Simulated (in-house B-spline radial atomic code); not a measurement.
Rf⁴⁺. Computed with a B-spline radial atomic code. Model: all-electron spherical atom, spin shells full or empty, radial basis limit, no spin-orbit coupling, Breit or QED, empty-state partial waves extrapolated as (l+1/2)^-4, RPA, G0W0 and static COHSEX of the highest shell as one setting changes (uncorrelated shells keep exact exchange).

Without the two-electron picture change, core correlation of heavy ions comes too large.

Given: element Rf; charge 4; filled core Rn; hamiltonian one-electron scalar X2C; mean-field start PBE; highest l of empty states 9; nuclear rms radius 5.9532 fm; highest mean-field shell 5f.

Shell: 5f 7 7 (electrons up and down).

| natural log step of frequency grid | RPA correlation energy (hartree) | G0W0 level (eV) | G0W0 minus most complete (meV) | RPA minus most complete (millihartree) | linearised minus solved G0W0 (meV) |
| --- | --- | --- | --- | --- | --- |
| 0.25 | -9.8602 | -65.41 | 0 | 0 | -59.9 |
| 0.4 | -9.8602 | -65.41 | 0 | 0 | -59.9 |
| 0.6 | -9.8602 | -65.41 | 0 | 0 | -59.9 |
| 0.9 | ? | ? | ? | ? | ? |
| 1.3 | -9.8615 | -65.41 | 0.6 | -1.3 | -59.6 |
| 1.8 | ? | ? | ? | ? | ? |
| 2.5 | -9.9102 | -65.413 | -3.1 | -49.9 | -57.8 |
| 3.5 | -10.019 | -65.331 | 79.1 | -158.5 | -70 |

**Question.** What follows for natural log step of frequency grid = 0.9?

**Answer.** RPA correlation energy -9.8603 hartree; G0W0 level -65.41 eV; G0W0 minus most complete 0 meV; RPA minus most complete 0 millihartree; linearised minus solved G0W0 -59.9 meV.

**Question.** What follows for natural log step of frequency grid = 1.8?

**Answer.** RPA correlation energy -9.8405 hartree; G0W0 level -65.408 eV; G0W0 minus most complete 2.5 meV; RPA minus most complete 19.7 millihartree; linearised minus solved G0W0 -59.1 meV.

Run times: 8 timed runs behind this took 3.7 to 16 s of wall time each (median 5.8 s), on one thread of Arm Neoverse N1. The hosts were shared with other jobs, which can slow a run.
